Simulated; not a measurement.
**Nudged elastic band run: C2H7InN2**

Input file:

```yaml
crystal:
  periodic: [false, false, false]
  atoms:
    - { symbol: C, position_ang: [-2.471868, 1.084975, -0.027203] }
    - { symbol: "N", position_ang: [-1.564677, 0.56473, 0.668135] }
    - { symbol: In, position_ang: [0.338955, -0.051388, 0.13474] }
    - { symbol: C, position_ang: [0.888563, -2.096703, -0.205667] }
    - { symbol: "N", position_ang: [1.654984, 1.493212, 0.113439] }
    - { symbol: H, position_ang: [-3.4287, 1.369438, 0.439606] }
    - { symbol: H, position_ang: [-2.425723, 1.304723, -1.108132] }
    - { symbol: H, position_ang: [0.070858, -2.643987, -0.673981] }
    - { symbol: H, position_ang: [1.767821, -2.154248, -0.847757] }
    - { symbol: H, position_ang: [1.124527, -2.580746, 0.743567] }
    - { symbol: H, position_ang: [2.647248, 1.336809, 0.224184] }
    - { symbol: H, position_ang: [1.398022, 2.373177, 0.539068] }
basis:
  gaussian: { orbitals: def2-mTZVP }
hamiltonian:
  xc: pbe0
neb:
  order_check: false
  images: 5
  f_tol: 0.05
  max_iterations: 60
  final_atoms:
    - { symbol: C, position_ang: [-2.47184419, 1.06759207, 0.08578985] }
    - { symbol: "N", position_ang: [-1.51205386, 0.7074635, -0.63902965] }
    - { symbol: In, position_ang: [0.35552777, -0.02147906, -0.12039428] }
    - { symbol: C, position_ang: [0.88837306, -2.09750179, -0.20336921] }
    - { symbol: "N", position_ang: [1.64955853, 1.47317866, 0.3349442] }
    - { symbol: H, position_ang: [-3.39539015, 1.45544038, -0.37495913] }
    - { symbol: H, position_ang: [-2.50697028, 1.04249471, 1.19063245] }
    - { symbol: H, position_ang: [0.3079308, -2.60407685, -0.9746101] }
    - { symbol: H, position_ang: [1.94974645, -2.21810097, -0.42112686] }
    - { symbol: H, position_ang: [0.67659916, -2.57825002, 0.75302893] }
    - { symbol: H, position_ang: [2.64896471, 1.344377, 0.25912806] }
    - { symbol: H, position_ang: [1.40956799, 2.42885436, 0.10996474] }
  initial_path:
    images:
      - { positions_ang: [[-2.471868, 1.084975, -0.027203], [-1.564677, 0.56473, 0.668135], [0.338955, -0.051388, 0.13474], [0.888563, -2.096703, -0.205667], [1.654984, 1.493212, 0.113439], [-3.4287, 1.369438, 0.439606], [-2.425723, 1.304723, -1.108132], [0.070858, -2.643987, -0.673981], [1.767821, -2.154248, -0.847757], [1.124527, -2.580746, 0.743567], [2.647248, 1.336809, 0.224184], [1.398022, 2.373177, 0.539068]] }
      - { positions_ang: [[-2.41533101, 1.16315001, 0.00694751], [-1.68308303, 0.42205713, 0.49709394], [0.29233696, -0.11853079, 0.13531283], [0.9435098, -2.16835307, -0.18131861], [1.54087581, 1.49837282, 0.10358846], [-3.41025014, 1.42535979, 0.31296176], [-2.16745129, 1.60480429, -0.73326683], [0.1595489, -2.73595537, -0.67542356], [1.8383263, -2.17652367, -0.79702396], [1.16712278, -2.64020162, 0.77520002], [2.52903281, 1.35293495, 0.09894984], [1.20537212, 2.37287753, 0.4569776]] }
      - { positions_ang: [[-2.35879402, 1.24132503, 0.04109801], [-1.80148906, 0.27938427, 0.32605287], [0.24571891, -0.18567357, 0.13588566], [0.99845659, -2.24000315, -0.15697021], [1.42676761, 1.50353364, 0.09373792], [-3.39180027, 1.48128158, 0.18631753], [-1.90917959, 1.90488558, -0.35840167], [0.2482398, -2.82792374, -0.67686611], [1.9088316, -2.19879933, -0.74629092], [1.20971857, -2.69965724, 0.80683305], [2.41081761, 1.36906089, -0.02628433], [1.01272224, 2.37257805, 0.3748872]] }
      - { positions_ang: [[-2.30225702, 1.31950004, 0.07524852], [-1.91989509, 0.1367114, 0.15501181], [0.19910087, -0.25281636, 0.13645849], [1.05340339, -2.31165322, -0.13262182], [1.31265942, 1.50869446, 0.08388738], [-3.37335041, 1.53720338, 0.05967329], [-1.65090788, 2.20496687, 0.0164635], [0.3369307, -2.91989211, -0.67830867], [1.97933689, -2.221075, -0.69555789], [1.25231435, -2.75911286, 0.83846607], [2.29260242, 1.38518684, -0.15151849], [0.82007236, 2.37227858, 0.2927968]] }
      - { positions_ang: [[-2.35878608, 1.23553072, 0.0787623], [-1.78394801, 0.3269621, -0.10966867], [0.25124317, -0.17570392, 0.0508409], [0.99839328, -2.24026941, -0.15620428], [1.42495912, 1.49685586, 0.16757299], [-3.38069699, 1.50994904, -0.08520418], [-1.93626201, 1.81747615, 0.40785315], [0.32726407, -2.81462036, -0.77707581], [1.96947341, -2.22008366, -0.60408088], [1.06040929, -2.69882525, 0.80998702], [2.41138985, 1.37158356, -0.01463631], [1.01657091, 2.39113717, 0.23185278]] }
      - { positions_ang: [[-2.41531513, 1.15156139, 0.08227608], [-1.64800093, 0.5172128, -0.37434916], [0.30338547, -0.09859149, -0.03477669], [0.94338317, -2.1688856, -0.17978675], [1.53725882, 1.48501726, 0.25125859], [-3.38804357, 1.48269471, -0.23008166], [-2.22161615, 1.42998543, 0.7992428], [0.31759743, -2.7093486, -0.87584295], [1.95960993, -2.21909231, -0.51260387], [0.86850422, -2.63853764, 0.78150798], [2.53017728, 1.35798028, 0.12224588], [1.21306945, 2.40999577, 0.17090876]] }
      - { positions_ang: [[-2.47184419, 1.06759207, 0.08578985], [-1.51205386, 0.7074635, -0.63902965], [0.35552777, -0.02147906, -0.12039428], [0.88837306, -2.09750179, -0.20336921], [1.64955853, 1.47317866, 0.3349442], [-3.39539015, 1.45544038, -0.37495913], [-2.50697028, 1.04249471, 1.19063245], [0.3079308, -2.60407685, -0.9746101], [1.94974645, -2.21810097, -0.42112686], [0.67659916, -2.57825002, 0.75302893], [2.64896471, 1.344377, 0.25912806], [1.40956799, 2.42885436, 0.10996474]] }
```

Command:

```bash
$ dft run input.yaml --threads 2 --pin off --max-ram 3072MiB --backend cpu --events-out ev --progress --plain --runs-dir out
```

Output, in part (warnings, iteration lines, the closing report on the highest movable image, with atoms numbered from 0):

```
NEB end point (image 0): max|allowed force component| = 9.166e-3 eV/Å (the criterion of neb.relax_end_points is 1.000e-2)
NEB end point (image 6): max|allowed force component| = 4.766e-2 eV/Å (the criterion of neb.relax_end_points is 1.000e-2)
NEB iter   1: max|band force component| = 2.044e1 eV/Å  barrier→ = 5.1343 eV  barrier← = 5.1345 eV  Δτ_max = 0.1992 Å  (193 SCF iters)
NEB iter   2: max|band force component| = 2.460e0 eV/Å  barrier→ = 0.4295 eV  barrier← = 0.4298 eV  Δτ_max = 0.2000 Å  (170 SCF iters)
NEB iter   3: max|band force component| = 2.723e0 eV/Å  barrier→ = 0.4669 eV  barrier← = 0.4672 eV  Δτ_max = 0.1014 Å  (162 SCF iters)
NEB iter   4: max|band force component| = 1.476e0 eV/Å  barrier→ = 0.1457 eV  barrier← = 0.1459 eV  Δτ_max = 0.0984 Å  (160 SCF iters)
NEB iter   5: max|band force component| = 1.043e0 eV/Å  barrier→ = 0.1267 eV  barrier← = 0.1270 eV  Δτ_max = 0.0674 Å  (165 SCF iters)
NEB iter   6: max|band force component| = 5.644e-1 eV/Å  barrier→ = 0.0513 eV  barrier← = 0.0515 eV  Δτ_max = 0.0477 Å  (168 SCF iters)
NEB iter   7: max|band force component| = 2.020e-1 eV/Å  barrier→ = 0.0450 eV  barrier← = 0.0453 eV  CI = image 3  Δτ_max = 0.0386 Å  (163 SCF iters)
NEB iter   8: max|band force component| = 8.041e-2 eV/Å  barrier→ = 0.0419 eV  barrier← = 0.0422 eV  CI = image 3  Δτ_max = 0.0352 Å  (155 SCF iters)
NEB iter   9: max|band force component| = 1.146e-1 eV/Å  barrier→ = 0.0414 eV  barrier← = 0.0417 eV  CI = image 3  Δτ_max = 0.0164 Å  (161 SCF iters)
NEB iter  10: max|band force component| = 9.079e-2 eV/Å  barrier→ = 0.0412 eV  barrier← = 0.0414 eV  CI = image 3  Δτ_max = 0.0178 Å  (154 SCF iters)
NEB iter  11: max|band force component| = 2.708e-1 eV/Å  barrier→ = 0.0411 eV  barrier← = 0.0414 eV  CI = image 3  Δτ_max = 0.0089 Å  (163 SCF iters)
NEB iter  12: max|band force component| = 1.464e-1 eV/Å  barrier→ = 0.0410 eV  barrier← = 0.0413 eV  CI = image 3  Δτ_max = 0.0089 Å  (146 SCF iters)
NEB iter  13: max|band force component| = 2.622e-2 eV/Å  barrier→ = 0.0408 eV  barrier← = 0.0411 eV  CI = image 3  Δτ_max = 0.0000 Å  (289 SCF iters)
Total energy: -10336.44888672 eV, -379.8574902904 hartree
Atom 0 at    -2.309311     1.284041     0.111943 Å, force    -0.011358     0.012081    -0.009268 eV/Å
Atom 1 at    -1.883396     0.100205     0.053115 Å, force     0.003392    -0.010416     0.003337 eV/Å
Atom 2 at     0.183276    -0.259088    -0.011277 Å, force    -0.000835    -0.003537     0.001485 eV/Å
Atom 3 at     1.017335    -2.228906    -0.135721 Å, force     0.001625     0.001817    -0.001226 eV/Å
Atom 4 at     1.318826     1.425722    -0.083647 Å, force     0.012704     0.012653     0.001919 eV/Å
Atom 5 at    -3.394022     1.476444     0.140288 Å, force     0.001908     0.001228     0.003419 eV/Å
Atom 6 at    -1.697828     2.205225     0.137438 Å, force     0.003361    -0.002535     0.002022 eV/Å
Atom 7 at     0.340957    -2.894756    -0.671425 Å, force    -0.003166     0.000625    -0.000885 eV/Å
Atom 8 at     1.978832    -2.210120    -0.649124 Å, force     0.001740     0.000020     0.000174 eV/Å
Atom 9 at     1.170618    -2.633826     0.865938 Å, force     0.001191    -0.003080     0.001851 eV/Å
Atom 10 at     2.314938     1.396860     0.083382 Å, force    -0.005196    -0.003572    -0.001509 eV/Å
Atom 11 at     0.959783     2.338192     0.159089 Å, force    -0.005366    -0.005285    -0.001320 eV/Å
Dipole moment:     0.351301     0.115746     0.137514 e Å
```

The run converged. A vibrational analysis at the climbing image gives one clearly imaginary mode, 78i cm⁻¹: a first-order saddle point.

Final band (atoms are numbered from 1 in the order of the input):

```tsv
image	path coordinate (Å)	energy (eV)	height of N5 over the plane of its neighbours (Å)
0	0.00	0.000	-0.22
1	0.80	0.009	-0.20
2	1.61	0.025	-0.19
3	2.41	0.041	-0.18
4	3.24	0.027	-0.15
5	4.07	0.010	0.18
6	4.90	0.000	0.22
```

Time of the run: 5.5 min on 2 threads of Intel(R) Xeon(R) Platinum 8488C (Sapphire Rapids), with other jobs on the host, peak memory 0.38 GiB.
